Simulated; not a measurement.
Results of a calculation; reference values are marked as such.
Question: Coulomb parameter of the 4f shell of the dysprosium ion Dy3+ in the model configuration [Xe] 4f7 5d2, as a second difference U = [E(n + 0.25) + E(n - 0.25) - 2 E(n)] / (0.25)^2 with all orbitals relaxed. "Bare": the charge of the atom changes with n. "Screened": the 5d shell takes up the change at fixed total charge, which measures U(4f,4f) + U(5d,5d) - 2 U(4f,5d). Code: a radial shooting solver on a logarithmic mesh with Libxc functionals. Model: scalar-relativistic Kohn-Sham, LDA (Slater exchange, Perdew-Wang correlation), spin-unpolarised, spherical densities, finite nucleus; Fermi nuclear charge, rms radius 5.2218 fm. Estimate both.

Answer: U(bare) = 20.980 eV, U(screened by 5d) = 6.466 eV, against the Slater integral F0(4f,4f) = 34.132 eV with frozen orbitals.

Run times: 5 timed runs behind this took 0.13 to 0.14 s of wall time each (median 0.13 s), on one thread (processor not recorded).
